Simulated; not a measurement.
The numbers below are computed, except where a source is named.
Isoelectronic series with 1 electrons, each ion in its NIST ground configuration. Level of theory: Dirac Kohn-Sham, PBE, spin-unpolarised, spherical densities, finite nucleus; Fermi nuclear charge, rms radius of each element as measured or else 0.836 A^(1/3) + 0.57 fm (a radial shooting solver on a logarithmic mesh with Libxc functionals). Total energies (hartree) and orbital eigenvalues (hartree) (* marks an orbital that is empty in some or all of the ions):

ion     configuration  E (hartree)     2p3/2*     2p1/2*     2s1/2*      1s1/2
Pm60+             1s1   -1959.1776  -460.0063  -485.7124  -487.2099  -1942.959
Gd63+             1s1   -2169.5766  -507.5625  -539.2024  -540.7969  -2152.405
Ho66+             1s1   -2392.9742  -557.5591  -596.1954  -597.8905  -2374.821
Yb69+             1s1   -2629.8702  -610.0161  -656.8627  -658.6566  -2610.706
Ta72+             1s1   -2880.8808  -664.9545  -721.3972  -723.2899  -2860.671
Os75+             1s1   -3146.6452  -722.3967  -790.0161  -792.0016  -3125.354
Au78+             1s1   -3427.9277  -782.3663  -862.9660  -865.0373  -3405.512
Pb81+             1s1   -3725.5235  -844.8885  -940.5266  -942.6644  -3701.938
At84+             1s1   -4040.4103  -909.9895  -1023.019  -1025.200  -4015.604
Ra87+             1s1   -4373.4598  -977.6975  -1110.807  -1112.963  -4347.376
Pa90+             1s1   -4726.2842  -1048.041  -1204.324  -1206.431  -4698.857
Pu93+             1s1   -5099.6171  -1121.053  -1304.054  -1305.949  -5070.776
Bk96+             1s1   -5496.0311  -1196.763  -1410.600  -1412.244  -5465.688
Fm99+             1s1   -5916.3883  -1275.208  -1524.629  -1525.756  -5884.452
Lr102+            1s1   -6363.1346  -1356.423  -1646.973  -1647.276  -6329.497
Sg105+            1s1   -6838.9317  -1440.446  -1778.634  -1777.704  -6803.467
Mt108+            1s1   -7346.2023  -1527.318  -1920.810  -1917.952  -7308.766

2p1/2 drops below 2s1/2 between Lr102+ and Sg105+.

Timing: 17 timed runs behind this needed 0.04 s of wall time each, on one thread (processor not recorded).
